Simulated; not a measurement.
Pa1.3+, configuration [Ne] 3s1.7 3p6 3d10 4s2 4p6 4d10 4f14 5s2 5p6 5d10 5f2 6s2 6p6 7s2 (fractional occupations, a model configuration). Calculated with a radial shooting solver on a logarithmic mesh with Libxc functionals: Dirac Kohn-Sham, PBE, spin-unpolarised, spherical densities, finite nucleus; open shells fill j = l - 1/2 first; Fermi nuclear charge, rms radius 5.6995 fm.

Unscreened Slater integrals over Kohn-Sham orbitals (hartree). Large and small components are both included. Empty in this configuration: 5f7/2.

| integral | value |
|---|---|
| F0(7s1/2,7s1/2) | 0.24764 |
| F0(7s1/2,5f5/2) | 0.30786 |
| G3(7s1/2,5f5/2) | 0.024076 |
| F0(7s1/2,6p3/2) | 0.29824 |
| G1(7s1/2,6p3/2) | 0.036177 |
| F0(7s1/2,6p1/2) | 0.30330 |
| G1(7s1/2,6p1/2) | 0.022756 |
| F0(7s1/2,5f7/2) | 0.30692 |
| G3(7s1/2,5f7/2) | 0.025465 |
| F0(5f5/2,5f5/2) | 0.62696 |
| F2(5f5/2,5f5/2) | 0.30714 |
| F4(5f5/2,5f5/2) | 0.19831 |
| F0(5f5/2,6p3/2) | 0.52494 |
| F2(5f5/2,6p3/2) | 0.23992 |
| G2(5f5/2,6p3/2) | 0.16931 |
| G4(5f5/2,6p3/2) | 0.12334 |
| F0(5f5/2,6p1/2) | 0.57006 |
| G2(5f5/2,6p1/2) | 0.21413 |
| F0(5f5/2,5f7/2) | 0.61885 |
| F2(5f5/2,5f7/2) | 0.30270 |
| F4(5f5/2,5f7/2) | 0.19529 |
| G2(5f5/2,5f7/2) | 0.30241 |
| G4(5f5/2,5f7/2) | 0.19514 |
| G6(5f5/2,5f7/2) | 0.14234 |
| F0(6p3/2,6p3/2) | 0.47598 |
| F2(6p3/2,6p3/2) | 0.26059 |
| F0(6p3/2,6p1/2) | 0.50351 |
| G2(6p3/2,6p1/2) | 0.26137 |
| F0(6p3/2,5f7/2) | 0.52057 |
| F2(6p3/2,5f7/2) | 0.24057 |
| G2(6p3/2,5f7/2) | 0.17359 |
| G4(6p3/2,5f7/2) | 0.12584 |
| F0(6p1/2,6p1/2) | 0.53883 |
| F0(6p1/2,5f7/2) | 0.56443 |
| G4(6p1/2,5f7/2) | 0.15460 |
| F0(5f7/2,5f7/2) | 0.61102 |
| F2(5f7/2,5f7/2) | 0.29861 |
| F4(5f7/2,5f7/2) | 0.19253 |
| F6(5f7/2,5f7/2) | 0.14039 |

The calculation behind this took 0.27 s of wall time on one thread (processor not recorded).
